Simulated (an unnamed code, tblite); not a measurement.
Cost and result up the ladder for `Fc1cc(-c2sc(C(F)(F)F)cc2F)sc1-c1cc(F)c(-c2cc(F)c(C(F)(F)F)s2)s1` (36 atoms). Charge 0, multiplicity 1. Geometry: PBE-D4/def2-SVP.

| atom | x (Å) | y (Å) | z (Å) |
| --- | --- | --- | --- |
| F1 | -1.550 | 1.475 | 3.207 |
| C2 | -1.265 | 0.341 | 2.553 |
| C3 | -1.560 | -0.930 | 3.087 |
| C4 | -1.172 | -1.961 | 2.231 |
| C5 | -1.305 | -3.380 | 2.430 |
| S6 | -2.040 | -4.043 | 3.872 |
| C7 | -1.810 | -5.673 | 3.309 |
| C8 | -2.199 | -6.836 | 4.172 |
| F9 | -1.313 | -7.041 | 5.177 |
| F10 | -3.409 | -6.641 | 4.749 |
| F11 | -2.253 | -7.970 | 3.441 |
| C12 | -1.201 | -5.726 | 2.069 |
| C13 | -0.923 | -4.425 | 1.586 |
| F14 | -0.341 | -4.197 | 0.400 |
| S15 | -0.444 | -1.322 | 0.765 |
| C16 | -0.653 | 0.334 | 1.295 |
| C17 | -0.230 | 1.459 | 0.507 |
| C18 | -0.343 | 2.818 | 0.807 |
| C19 | 0.195 | 3.627 | -0.216 |
| F20 | 0.193 | 4.965 | -0.142 |
| C21 | 0.725 | 2.942 | -1.314 |
| C22 | 1.333 | 3.489 | -2.500 |
| C23 | 1.600 | 4.827 | -2.793 |
| C24 | 2.202 | 4.973 | -4.066 |
| F25 | 2.559 | 6.162 | -4.555 |
| C26 | 2.393 | 3.785 | -4.756 |
| C27 | 3.051 | 3.587 | -6.083 |
| F28 | 4.399 | 3.725 | -6.015 |
| F29 | 2.799 | 2.342 | -6.559 |
| F30 | 2.611 | 4.484 | -6.993 |
| S31 | 1.824 | 2.440 | -3.814 |
| S32 | 0.550 | 1.221 | -1.047 |
| H33 | -2.037 | -1.078 | 4.064 |
| H34 | -0.967 | -6.651 | 1.530 |
| H35 | -0.794 | 3.212 | 1.724 |
| H36 | 1.375 | 5.664 | -2.122 |

The unnamed code on 2 threads of AMD EPYC 7R13 on a shared host and a share (18 GiB) of an NVIDIA H100 80GB HBM3; xTB runs through tblite. Times are rough, summed over both states, and most runs start from the orbitals of an earlier one. PBE0-D4/def2-TZVP serves as the yardstick here, not as an exact answer. The other state is a doublet.

The xTB rows come from tblite. B3LYP takes the VWN-RPA correlation. Single mean-field runs in def2-TZVP are fitted with def2-universal-jkfit.

Raw xTB energies of ions are shifted by several eV.

```tsv
level	functions	wall time
GFN1-xTB	156	-
GFN2-xTB	152	-
PBE-D4/def2-TZVP (with forces)	1040	23 s
B3LYP-D4/def2-TZVP	1040	28 s
PBE0-D4/def2-TZVP	1040	33 s
```

Q: Estimate what each level gives for the vertical IE (eV).

A: 
```tsv
level	vertical IE (eV)	difference from PBE0-D4/def2-TZVP (eV)
GFN1-xTB	13.20	5.99
GFN2-xTB	12.74	5.52
PBE-D4/def2-TZVP (with forces)	6.94	-0.27
B3LYP-D4/def2-TZVP	7.18	-0.03
PBE0-D4/def2-TZVP	7.21	0.00
```
